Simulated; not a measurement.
cis-TcCl(CO)4(PEt3) (C10H15ClO4PTc). Charge 0, multiplicity 1. Geometry r2SCAN-D4/def2-SVP, basis def2-TZVP.

| run | HOMO (eV) | LUMO (eV) |
| --- | --- | --- |
| A | -5.58 | -2.65 |
| B | -6.34 | -2.14 |
| C | -6.73 | -1.77 |
| D | -5.82 | -2.54 |

In the def2 sets Tc takes a core potential; there is no spin–orbit coupling. HSE06 is defined as in plane-wave codes, on full-range PBE exchange. Single mean-field runs in def2-TZVP are fitted with def2-universal-jkfit.

Problem. The runs used HSE06, PBE, PBE0, r2SCAN. Estimate which is which.

Solution. A PBE (0 % exact exchange); B HSE06 (range-separated); C PBE0 (25 % exact exchange); D r2SCAN (0 % exact exchange). Exact exchange lowers occupied and raises empty levels; among semilocal functionals meta-GGAs tend to open the gap a little, and such runs are hard to tell apart. The gap grows from 2.93 eV (PBE) to 4.96 eV (PBE0).

Timing: 4 timed runs behind this (inputs of 32 atoms) took 3.8 to 6.5 s of wall time each, on one NVIDIA H100 GPU, with 2 threads of AMD EPYC 7R13. Of these: r2SCAN-D4/def2-TZVP single point, 3.8 s. The hosts and some GPUs were shared, so the times are rough. The program was a development build.
